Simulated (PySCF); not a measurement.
## Choosing a basis for TDDFT

Species: C2H8OSi.
Z-matrix (Å and degrees, PBE0-D3(BJ)/def2-SVP geometry), rows numbered from 1:
```
O 
C   1  1.4054
C   2  1.5238  1  112.60
Si  3  1.8948  2  112.31  1   -46.06
H   1  0.9634  2  108.20  3   -60.58
H   2  1.1084  1  111.48  3   125.07
H   2  1.1018  1  105.73  3  -119.55
H   3  1.1032  2  110.38  1  -168.27
H   3  1.1055  2  110.78  1    74.89
H   4  1.4971  3  109.08  2  -166.05
H   4  1.4936  3  111.87  2    75.09
H   4  1.4942  3  110.35  2   -46.83
```

TDDFT with PBE0 (PySCF), vertical singlets, core orbitals frozen in the response, spherical d and f functions. The structure is a single PBE0-D3(BJ)/def2-SVP conformer in the gas phase; no vibrational or solvent corrections.

Question: How do the low singlets change with the basis? Take 6-31G*, 6-31+G*, def2-SVP, def2-SVPD, aug-cc-pVDZ, def2-TZVP and def2-TZVPD.

Answer: 

```json
{"basis": "6-31G*", "functions": "76", "diffuse": "no", "S1 (eV)": "7.84", "S2 (eV)": "8.30", "S3 (eV)": "8.76", "S4 (eV)": "8.89", "S5 (eV)": "9.06", "LUMO (eV)": "1.38", "α (au)": "47.5"}
{"basis": "6-31+G*", "functions": "92", "diffuse": "yes", "S1 (eV)": "6.73", "S2 (eV)": "7.51", "S3 (eV)": "7.69", "S4 (eV)": "7.82", "S5 (eV)": "7.86", "LUMO (eV)": "-0.03", "α (au)": "53.8"}
{"basis": "def2-SVP", "functions": "100", "diffuse": "no", "S1 (eV)": "7.53", "S2 (eV)": "8.36", "S3 (eV)": "8.51", "S4 (eV)": "8.78", "S5 (eV)": "9.00", "LUMO (eV)": "1.13", "α (au)": "50.8"}
{"basis": "def2-SVPD", "functions": "151", "diffuse": "yes", "S1 (eV)": "6.98", "S2 (eV)": "7.81", "S3 (eV)": "8.00", "S4 (eV)": "8.18", "S5 (eV)": "8.32", "LUMO (eV)": "0.25", "α (au)": "59.4"}
{"basis": "aug-cc-pVDZ", "functions": "168", "diffuse": "yes", "S1 (eV)": "6.54", "S2 (eV)": "7.29", "S3 (eV)": "7.47", "S4 (eV)": "7.54", "S5 (eV)": "7.58", "LUMO (eV)": "-0.28", "α (au)": "60.7"}
{"basis": "def2-TZVP", "functions": "178", "diffuse": "no", "S1 (eV)": "7.16", "S2 (eV)": "7.95", "S3 (eV)": "8.10", "S4 (eV)": "8.48", "S5 (eV)": "8.53", "LUMO (eV)": "0.57", "α (au)": "56.9"}
{"basis": "def2-TZVPD", "functions": "229", "diffuse": "yes", "S1 (eV)": "6.72", "S2 (eV)": "7.53", "S3 (eV)": "7.71", "S4 (eV)": "7.84", "S5 (eV)": "7.92", "LUMO (eV)": "-0.01", "α (au)": "60.3"}
```

States are compared by their number. Against the largest diffuse basis here (def2-TZVPD, itself not a converged limit), sets without diffuse functions differ by up to 1.11 eV in S1 and 1.14 eV in S5; the smaller diffuse sets differ by up to 0.25 and 0.40 eV. State by state, the largest deviation of a set without diffuse functions is S1 1.11, S2 0.83, S3 1.06, S4 1.05, S5 1.14 eV. The same number needn't mean the same state in each row. Against def2-TZVPD the polarisability deviates by -21% in 6-31G*, -11% in 6-31+G*, -16% in def2-SVP, -1% in def2-SVPD, +1% in aug-cc-pVDZ, -6% in def2-TZVP. A single + in a Pople set puts diffuse functions on heavy atoms only.

Wall-clock times with 12 atoms in the input: TDDFT PBE0/6-31G*, 5.7 s; TDDFT PBE0/6-31+G*, 6.8 s; TDDFT PBE0/def2-SVP, 7.5 s; TDDFT PBE0/aug-cc-pVDZ, 15 s; TDDFT PBE0/def2-TZVP, 17 s; TDDFT PBE0/def2-TZVPD, 23 s; TDDFT PBE0/def2-SVPD, 78 s. They ran on one thread (processor not recorded). This isn't a like-for-like benchmark.
